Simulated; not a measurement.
Consider the substitution at a C–N bond: `C[NH][AlH][OH]` + `C#CN` → `C#CNC` + `[NH2][AlH][OH]`.

Isolated molecules relaxed with PBE0-D4/def2-TZVP; ΔE leaves out vibrations. CCSD(T)/CBS adds triple-zeta CCSD(T) − MP2 to the extrapolated MP2 energy (def2 sets, frozen cores). This one scheme is used for every species. Functionals use def2-TZVPP. B3LYP here is the variant with VWN-RPA as its local correlation; programs differ in this. HSE06 is defined as in plane-wave codes. One conformer a species, not always the lowest.

Task: Is it downhill or uphill in electronic energy at CCSD(T)/CBS, and by how much? (Estimate.)

Result: Computed: Downhill: ΔE = -16.9 kJ/mol.

Task: What do these levels give: PBE-D4, revPBE-D4, B3LYP-D4, r2SCAN, PBE0, B3LYP, r2SCANh, HSE06, RPA@PBE/def2-TZVPP, CCSD(T)/def2-SVP, SCS-MP2/def2-TZVPP, CCSD(T)/def2-TZVPP? (Estimate.)

Result: Computed: PBE-D4 -14.8, revPBE-D4 -15.2, B3LYP-D4 -15.9, r2SCAN -17.0, PBE0 -15.8, B3LYP -16.7, r2SCANh -17.0, HSE06 -15.8, RPA@PBE/def2-TZVPP -14.9, CCSD(T)/def2-SVP -12.4, SCS-MP2/def2-TZVPP -17.3, CCSD(T)/def2-TZVPP -16.0 kJ/mol.

Task: What do rigid-rotor, harmonic-oscillator terms from PBE0-D4/def2-TZVP frequencies (298.15 K, 1 bar) make of the CCSD(T)/CBS value? (Estimate.)

Result: Computed: ΔZPE = -0.2 kJ/mol, ΔH = -17.7 kJ/mol, ΔS = 0 J/(mol·K), ΔG = -17.8 kJ/mol.

Largest T1 diagnostic among the species: 0.012.

Leaving LDA and LC-ωPBE aside and taking each functional with its dispersion term where it has one, the values, not all of them listed here, spread over 2.4 kJ/mol, from B2PLYP to PBE-D4. At CCSD(T), def2-SVP lies +4.5 kJ/mol from the extrapolated value and def2-TZVPP +0.9 kJ/mol.

Wall-clock times of runs on species here (6 to 10 atoms): revPBE-D4/def2-TZVPP single point (4 runs), 0.5 to 2.3 s each; PBE-D4/def2-TZVPP single point (4 runs), 0.6 to 2.6 s each; CCSD(T)/def2-SVP single point (4 runs), 0.4 to 3 s each; B3LYP-D4/def2-TZVPP single point (4 runs), 0.75 to 4.5 s each; PBE0-D4/def2-TZVP relaxation (4 runs), 4.1 to 22 s each; PBE0-D4/def2-TZVP vibrational analysis (4 runs), 15 s to 2.1 min each. They ran on 2 threads of Arm Neoverse V2 (where recorded). Some hosts were shared, and the program was a development build.
